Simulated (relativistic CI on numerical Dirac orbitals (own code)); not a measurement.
Ac XLIV: computed level list

Method of calculation: Dirac-Coulomb-Breit CI, orbitals from a KLI potential per configuration, model QED (radiative potential, 1s self-energy scaled to tabulated hydrogen-like ionisation energies), unscaled Slater integrals (own radial code, finite nucleus).

Configurations in the expansion (outside the closed core [Ar] 3d10): 4s²4p⁶4d¹⁰, 4s²4p⁶4d⁹4f, 4s²4p⁵4d¹⁰4f, 4s4p⁶4d¹⁰4f, 4s²4p⁶4d⁹5s, 4s²4p⁶4d⁹5p, 4s²4p⁶4d⁹5d, 4s²4p⁵4d¹⁰5s, 4s²4p⁶4d⁹5f, 4s²4p⁵4d¹⁰5p, 4s²4p⁶4d⁹5g, 4s²4p⁶4d⁹6s, 4s²4p⁵4d¹⁰5d, 4s4p⁶4d¹⁰5s, 4s²4p⁶4d⁹6p, 4s²4p⁶4d⁹6d, 4s²4p⁵4d¹⁰5f, 4p⁶4d¹⁰4f², 4p⁶4d⁹4f³, 4p⁵4d¹⁰4f³, 4p⁶4d⁹4f²5s, 4p⁶4d⁹4f²5p, 4p⁶4d⁹4f²5d. Double excitations out of closed p, d and f shells are left out; levels of such configurations are missing from the list, as are those of other unlisted configurations, and high levels can miss mixing partners. These lack a partner that the ground configuration has and come out too high: 4s²4p⁵4d¹⁰5s, 4s²4p⁶4d⁹5f, 4s²4p⁵4d¹⁰5p, 4s²4p⁶4d⁹5g, 4s²4p⁶4d⁹6s.

```tsv
No.	Configuration	Term	J	E (Ry)	%	Next component (%)	Landé g	jj configuration (%)
1	4s²4p⁶4d¹⁰	¹S	0	0.0000	100			closed (100)
2	4s²4p⁶4d⁹4f	³P°	0	19.3900	100			4d5/2^5 4f5/2 (100)
3	4s²4p⁶4d⁹4f	³P°	1	19.6878	77	23 ³D°	1.260	4d5/2^5 4f5/2 (91)
4	4s²4p⁶4d⁹4f	³H°	5	20.0769	56	40 ¹H°	1.020	4d5/2^5 4f5/2 (100)
5	4s²4p⁶4d⁹4f	³D°	2	20.1381	53	23 ³P°	1.124	4d5/2^5 4f5/2 (94)
6	4s²4p⁶4d⁹4f	³F°	3	20.4132	57	20 ³D°	1.071	4d5/2^5 4f5/2 (96)
7	4s²4p⁶4d⁹4f	³G°	4	20.4798	49	24 ¹G°	1.022	4d5/2^5 4f5/2 (99)
8	4s²4p⁶4d⁹4f	³H°	6	20.8178	100		1.161	4d5/2^5 4f7/2 (100)
9	4s²4p⁶4d⁹4f	¹D°	2	20.9192	51	30 ³P°	1.087	4d5/2^5 4f7/2 (93)
10	4s²4p⁶4d⁹4f	³F°	4	21.3051	65	30 ¹G°	1.151	4d5/2^5 4f7/2 (99)
11	4s²4p⁶4d⁹4f	³G°	5	21.4772	80	18 ¹H°	1.156	4d5/2^5 4f7/2 (100)
12	4s²4p⁶4d⁹4f	³D°	3	21.5545	46	43 ¹F°	1.117	4d5/2^5 4f7/2 (95)
13	4s²4p⁶4d⁹4f	³D°	1	22.0208	72	22 ³P°	0.747	4d5/2^5 4f7/2 (58)
14	4s²4p⁶4d⁹4f	³H°	4	23.3105	80	16 ¹G°	0.836	4d3/2^3 4d5/2^6 4f5/2 (99)
15	4s²4p⁶4d⁹4f	¹D°	2	23.5007	44	44 ³F°	0.905	4d3/2^3 4d5/2^6 4f5/2 (94)
16	4s²4p⁶4d⁹4f	³G°	3	24.0106	70	24 ¹F°	0.823	4d3/2^3 4d5/2^6 4f5/2 (98)
17	4s²4p⁶4d⁹4f	³D°	2	24.1029	46	35 ³P°	1.195	4d3/2^3 4d5/2^6 4f7/2 (93)
18	4s²4p⁶4d⁹4f	³H°	5	24.3841	42	42 ¹H°	1.040	4d3/2^3 4d5/2^6 4f7/2 (100)
19	4s²4p⁶4d⁹4f	³F°	3	24.6728	37	34 ³D°	1.132	4d3/2^3 4d5/2^6 4f7/2 (98)
20	4s²4p⁶4d⁹4f	³G°	4	24.7610	47	30 ¹G°	1.067	4d3/2^3 4d5/2^6 4f7/2 (99)
21	4s²4p⁶4d⁹4f	¹P°	1	27.0647	94	5 ³D°	0.977	4d3/2^3 4d5/2^6 4f5/2 (65)
22	4s²4p⁵4d¹⁰4f	³D	1	41.3032	100		0.494	4p3/2^3 4f5/2 (100)
23	4s²4p⁵4d¹⁰4f	³D	2	41.7543	67	33 ³F	0.994	4p3/2^3 4f5/2 (88)
24	4s²4p⁵4d¹⁰4f	³G	4	41.7804	56	40 ¹G	1.032	4p3/2^3 4f5/2 (100)
25	4s²4p⁵4d¹⁰4f	³F	3	42.0778	53	23 ³G	1.004	4p3/2^3 4f5/2 (99)
26	4s²4p⁵4d¹⁰4f	³G	5	42.4943	100		1.194	4p3/2^3 4f7/2 (100)
27	4s²4p⁵4d¹⁰4f	¹F	3	42.8010	47	40 ³D	1.127	4p3/2^3 4f7/2 (99)
28	4s²4p⁵4d¹⁰4f	³F	4	43.1318	70	26 ¹G	1.171	4p3/2^3 4f7/2 (100)
29	4s²4p⁵4d¹⁰4f	¹D	2	43.3280	64	22 ³F	0.943	4p3/2^3 4f7/2 (88)
30	4s²4p⁶4d⁹5s	³D	3	50.1809	100		1.328	4d5/2^5 5s (100)
31	4s²4p⁶4d⁹5s	¹D	2	50.2878	57	43 ³D	1.064	4d5/2^5 5s (100)
32	4s²4p⁶4d⁹5s	³D	1	53.5299	100		0.491	4d3/2^3 4d5/2^6 5s (100)
33	4s²4p⁶4d⁹5s	³D	2	53.6049	57	43 ¹D	1.089	4d3/2^3 4d5/2^6 5s (100)
34	4s²4p⁶4d⁹5p	³P°	2	55.2455	52	33 ³D°	1.299	4d5/2^5 5p1/2 (100)
35	4s²4p⁶4d⁹5p	³F°	3	55.3211	46	33 ¹F°	1.102	4d5/2^5 5p1/2 (100)
36	4s²4p⁵4d¹⁰4f	³G	3	58.4461	72	20 ¹F	0.823	4p1/2 4p3/2^4 4f5/2 (100)
37	4s²4p⁶4d⁹5p	³F°	2	58.6132	77	17 ¹D°	0.755	4d3/2^3 4d5/2^6 5p1/2 (100)
38	4s²4p⁶4d⁹5p	³D°	1	58.7906	49	31 ¹P°	0.847	4d3/2^3 4d5/2^6 5p1/2 (100)
39	4s²4p⁵4d¹⁰4f	³F	2	59.0448	44	36 ¹D	0.879	4p1/2 4p3/2^4 4f5/2 (100)
40	4s²4p⁵4d¹⁰4f	³D	3	59.3891	51	32 ³F	1.190	4p1/2 4p3/2^4 4f7/2 (100)
41	4s²4p⁵4d¹⁰4f	³G	4	59.5597	40	34 ¹G	1.079	4p1/2 4p3/2^4 4f7/2 (100)
42	4s²4p⁶4d⁹5p	³F°	4	61.8027	100		1.245	4d5/2^5 5p3/2 (100)
43	4s²4p⁶4d⁹5p	¹D°	2	61.9016	49	38 ³P°	1.196	4d5/2^5 5p3/2 (99)
44	4s²4p⁶4d⁹5p	¹P°	1	61.9221	60	33 ³P°	1.128	4d5/2^5 5p3/2 (99)
45	4s²4p⁶4d⁹5p	³D°	3	62.0923	72	26 ¹F°	1.236	4d5/2^5 5p3/2 (100)
46	4s²4p⁶4d⁹5p	³P°	0	64.9570	100			4d3/2^3 4d5/2^6 5p3/2 (100)
47	4s²4p⁶4d⁹5p	³P°	1	65.2198	46	45 ³D°	1.003	4d3/2^3 4d5/2^6 5p3/2 (99)
48	4s²4p⁶4d⁹5p	³F°	3	65.2366	53	40 ¹F°	1.063	4d3/2^3 4d5/2^6 5p3/2 (100)
49	4s²4p⁶4d⁹5p	³D°	2	65.3914	54	22 ¹D°	1.060	4d3/2^3 4d5/2^6 5p3/2 (100)
50	4s²4p⁶4d⁹5d	³S	1	69.4420	44	44 ³P	1.620	4d5/2^5 5d3/2 (96)
51	4s²4p⁶4d⁹5d	³G	4	69.7458	51	41 ¹G	1.039	4d5/2^5 5d3/2 (100)
52	4s²4p⁶4d⁹5d	³D	2	69.8000	50	30 ³P	1.193	4d5/2^5 5d3/2 (99)
53	4s4p⁶4d¹⁰4f	³F°	2	69.9027	100		0.661	4s 4f5/2 (100)
54	4s²4p⁶4d⁹5d	³F	3	69.9415	48	22 ³D	1.086	4d5/2^5 5d3/2 (100)
55	4s4p⁶4d¹⁰4f	³F°	3	70.0659	80	20 ¹F°	1.060	4s 4f5/2 (94)
56	4s4p⁶4d¹⁰4f	³F°	4	70.8339	100		1.244	4s 4f7/2 (100)
57	4s²4p⁶4d⁹5d	¹P	1	70.9166	55	22 ³S	1.129	4d5/2^5 5d5/2 (97)
58	4s²4p⁶4d⁹5d	³G	5	71.0187	100		1.195	4d5/2^5 5d5/2 (100)
59	4s²4p⁶4d⁹5d	³D	3	71.2099	60	36 ¹F	1.187	4d5/2^5 5d5/2 (99)
60	4s4p⁶4d¹⁰4f	¹F°	3	71.2297	80	20 ³F°	1.012	4s 4f7/2 (94)
61	4s²4p⁶4d⁹5d	¹D	2	71.2329	48	42 ³P	1.179	4d5/2^5 5d5/2 (99)
62	4s²4p⁶4d⁹5d	³F	4	71.3097	81	19 ¹G	1.198	4d5/2^5 5d5/2 (100)
63	4s²4p⁵4d¹⁰5s	³P°	2	71.8437	99	1 4s²4p⁶4d⁹5p ³P°	1.494	4p3/2^3 5s (99)
64	4s²4p⁶4d⁹5d	³P	0	71.8790	86	14 ¹S		4d5/2^5 5d5/2 (76)
65	4s²4p⁵4d¹⁰5s	¹P°	1	72.0060	66	34 ³P°	1.163	4p3/2^3 5s (99)
66	4s²4p⁶4d⁹5d	³D	1	73.0564	51	40 ¹P	0.827	4d3/2^3 4d5/2^6 5d3/2 (99)
67	4s²4p⁶4d⁹5d	³G	3	73.0824	82	17 ¹F	0.792	4d3/2^3 4d5/2^6 5d3/2 (100)
68	4s²4p⁶4d⁹5d	³F	2	73.3443	66	30 ¹D	0.797	4d3/2^3 4d5/2^6 5d3/2 (100)
69	4s²4p⁶4d⁹5d	³P	1	74.2759	53	23 ³S	1.404	4d3/2^3 4d5/2^6 5d5/2 (98)
70	4s²4p⁶4d⁹5d	³G	4	74.4525	48	40 ¹G	1.048	4d3/2^3 4d5/2^6 5d5/2 (100)
```

Energies count from the lowest computed level; ° marks odd parity. Filled j subshells are mostly left out of the jj labels.

The mean weight of the leading LS term, summed over parents, in these 70 levels is 66 %, and that of the leading jj configuration (from the same eigenvectors) 97 %, so jj coupling describes them better and the LS labels are nominal.

At this charge energies of transitions that change n are usually good to better than 1 %, and those within a shell (Δn = 0) to a few per cent.

LS names give the leading component of a level, which can be under half, so a name can repeat, a term be missing and a line seem to break the LS rules.

Run time: the calculation behind this took 3.9 s on one thread of Arm Neoverse V1. The host was shared with other jobs.
